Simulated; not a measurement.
Ideal-gas functions of CH3F2OV, SMILES `[CH3][V](=[O])([F])[F]` at 600 K and 1 bar, from a frequency run at PBE0-D4/def2-TZVP.

Molar mass 119.97 g/mol, point group Cs (symmetry number 1), electronic degeneracy 1, moments of inertia 134.901, 140.587, 160.151 u Å². Harmonic wavenumbers (cm⁻¹, unscaled): 135, 175, 185, 226, 275, 305, 582, 586, 675, 755, 828, 1153, 1180, 1403, 1410, 3044, 3157, 3163.

Use S(trans) = R[1.5 ln M + 2.5 ln T − 1.1517]; rotational temperatures θ = 24.2544 K / I; S(rot) = R[ln(√π/σ · √(T³/θAθBθC)) + 1.5]; for each mode x = 1.438777 ν̃/T, S = R[x/(eˣ − 1) − ln(1 − e⁻ˣ)] and H = RT x/(eˣ − 1); 1 cm⁻¹ = 0.0119627 kJ/mol; R = 8.31446 J/(mol·K).

**Question.** By hand: the entropy, in J/(mol·K).

**Answer.** Translation 183.1. Rotation: θ = 0.1798, 0.1725, 0.1514 K, giving 119.3. Vibration, mode by mode: 17.73, 15.60, 15.14, 13.51, 11.93, 11.10, 6.19, 6.14, 5.16, 4.43, 3.86, 2.09, 1.98, 1.29, 1.28, 0.05, 0.04, 0.04, in all 117.5. Electronic 0.0. Sum 419.9 J/(mol·K).

**Question.** By hand: H − E and G − E in kJ/mol, counted from the electronic energy.

**Answer.** Zero-point energy ½ × 19237 × 0.0119627 = 115.1; thermal vibration 35.9; translation, rotation and pV give 4 RT = 20.0. H − E = 171.0 kJ/mol, and G − E = 171.0 − 600 × 419.9/1000 = -80.9 kJ/mol.

Vibration gives 28 % of the entropy, 17.7 J/(mol·K) of it from the mode under 150 cm⁻¹: soft modes count most, and the harmonic formula is weakest for them.

Wall times of runs on this molecule (8 atoms): PBE0-D4/def2-TZVP relaxation, 6.5 s; PBE0-D4/def2-TZVP vibrational analysis, 37 s. They ran on 4 threads of AMD EPYC 9R05. The hosts were shared, and the program was a development build.
